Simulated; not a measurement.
Results of a calculation; reference values are marked as such.
Species: Cf. Configuration: [Rn] 5f8 6d2 7s2 (not the ground configuration). Code: a radial shooting solver on a logarithmic mesh with Libxc functionals. Model: scalar-relativistic Kohn-Sham, BLYP, spin-polarised, spherical densities, point nucleus; open shells are filled with parallel spins first (spin-orbit coupling, left out, can overturn this in heavy ions).

Normalised radial functions P(r) = r R(r), r in bohr:

r,5f down,7s down
0.0007058,0.0000,0.0211
0.0009719,0.0000,0.0255
0.001338,0.0000,0.0304
0.001843,0.0000,0.0355
0.002538,0.0000,0.0403
0.003496,0.0000,0.0437
0.004814,0.0000,0.0443
0.00663,0.0000,0.0399
0.00913,0.0001,0.0279
0.01257,0.0005,0.0067
0.01731,0.0014,-0.0226
0.02384,0.0043,-0.0522
0.03284,0.0121,-0.0656
0.04522,0.0322,-0.0428
0.06227,0.0787,0.0205
0.08508,0.1679,0.0831
0.1172,0.3136,0.0722
0.1613,0.4757,-0.0398
0.2222,0.5327,-0.1264
0.306,0.3280,-0.0257
0.4214,-0.1663,0.1575
0.5803,-0.7257,0.1114
0.7991,-1.0149,-0.1627
1.101,-0.9245,-0.2701
1.516,-0.6282,-0.0117
2.087,-0.3339,0.3783
2.874,-0.1411,0.5853
3.958,-0.0465,0.5220
5.451,-0.0111,0.3101
7.507,-0.0017,0.1192
10.34,-0.0001,0.0271

5f down: eigenvalue -9.691 eV, 1 radial node at r = 0.384 bohr, <r> = 1.12 bohr, 90 % of the charge inside 1.78 bohr. 7s down: eigenvalue -4.438 eV, 6 radial nodes at r = 0.0136, 0.0569, 0.147, 0.319, 0.667, 1.53 bohr, <r> = 3.70 bohr, 90 % of the charge inside 5.50 bohr.

Timing: the calculation behind this took 0.43 s of wall time on one thread (processor not recorded).
